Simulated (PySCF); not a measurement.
Adiabatic ionisation energy: calculation against experiment

Energies: ωB97X-D3(BJ)/ma-def2-TZVP (PySCF, density fitting, integration grid level 2) on PBE0-D3(BJ)/def2-SVP structures. The prefix ma- adds one diffuse s and one diffuse p function on all atoms but H. Zero-point energies come from unscaled PBE0-D3(BJ)/def2-SVP harmonic frequencies.

| molecule | computed / eV | measured / eV | difference |
| --- | --- | --- | --- |
| `CC1(C)CN1` (C4H9N) | 8.70 | 8.94 | -0.24 |
| pyrazole, `c1cn[nH]c1` (C3H4N2) | 9.19 | 9.27 | -0.08 |
| `CSSC(F)(F)F` (C2H3F3S2) | 9.14 | 9.60 | -0.46 |
| oxazole, `c1cocn1` (C3H3NO) | 9.44 | 9.90 | -0.46 |
| cyanoallene, `C=C=CC#N` (C4H3N) | 10.18 | 10.10 | 0.08 |
| trichlorogallium, `[Cl][Ga]([Cl])[Cl]` (Cl3Ga) | 11.47 | 11.52 | -0.05 |
| nitrosyl fluoride, `O=NF` (FNO) | 12.72 | 12.65 | 0.07 |

Measured values: NIST Chemistry WebBook, evaluated or the median of agreeing entries. Mean signed difference -0.16 eV, mean absolute 0.21 eV, over these rows.

`CSSC(F)(F)F` (C2H3F3S2), oxazole: the gap is larger than usual, and may come from another state, site, conformer or species, from an onset or band maximum that doesn't mark the energy named, from the functional or basis, or from an outlying measurement.

Notes. trichlorogallium: Cl1 and Cl3 are equivalent in the parent, but the relaxed radical cation is symmetry-broken (D3h to C2v), as a Jahn-Teller-type distortion or an artefact of the method; its spin populations, distances and adiabatic value belong to that structure.

Question: What do calculation and experiment give for N-methylformamide, `CNC=O` (C2H5NO)?

Answer: Computed 9.76 eV, measured 9.83 eV.

Time and hardware: 8 timed runs behind this (inputs of 3 to 14 atoms) needed 50 s to 29 min of wall time each (median 5.3 min), on one thread of various AMD EPYC, Arm Neoverse and Intel Xeon processors. The hosts were shared, so the times are rough.
